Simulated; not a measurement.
Results of a calculation; reference values are marked as such.
Polarisability of the radium ion Ra+, [Rn] 7s1, at imaginary frequency. Code: a radial shooting solver on a logarithmic mesh with Libxc functionals. Model: scalar-relativistic Kohn-Sham, PBE, spin-unpolarised, spherical densities, finite nucleus; Fermi nuclear charge, rms radius 5.7211 fm. Response by self-consistent Sternheimer equations with the Hartree and adiabatic LDA kernel, the relativistic mass of each level held fixed and spin-orbit coupling left out.

| w (hartree) | alpha1(iw) (bohr^3) | alpha2(iw) (bohr^5) |
|---|---|---|
| 0.00266 | 98.86 | 2659 |
| 0.0143 | 97.63 | 2550 |
| 0.0360 | 91.38 | 2106 |
| 0.0697 | 76.21 | 1452 |
| 0.118 | 55.29 | 944.8 |
| 0.186 | 36.97 | 615.1 |
| 0.280 | 24.74 | 393.2 |
| 0.413 | 17.07 | 244.1 |
| 0.605 | 11.82 | 147.3 |
| 0.892 | 7.811 | 85.33 |
| 1.35 | 4.760 | 45.98 |
| 2.12 | 2.632 | 22.05 |
| 3.59 | 1.272 | 8.874 |
| 6.94 | 0.4727 | 2.697 |
| 17.5 | 0.1086 | 0.4687 |

Static values: alpha1 = 98.91 bohr^3 (14.66 angstrom^3; uncoupled 138.2), alpha2 = 2663 bohr^5, alpha3 = 35930 bohr^7. C6 = 1111, C8 = 110000, triple-dipole C9 = 74010 atomic units. One-pole (London) frequency 4 C6 / (3 alpha1^2) = 0.151 hartree, against 0.283 for minus the highest occupied eigenvalue.

Cost: the calculation behind this needed 1.2 s of wall time on one thread (processor not recorded).
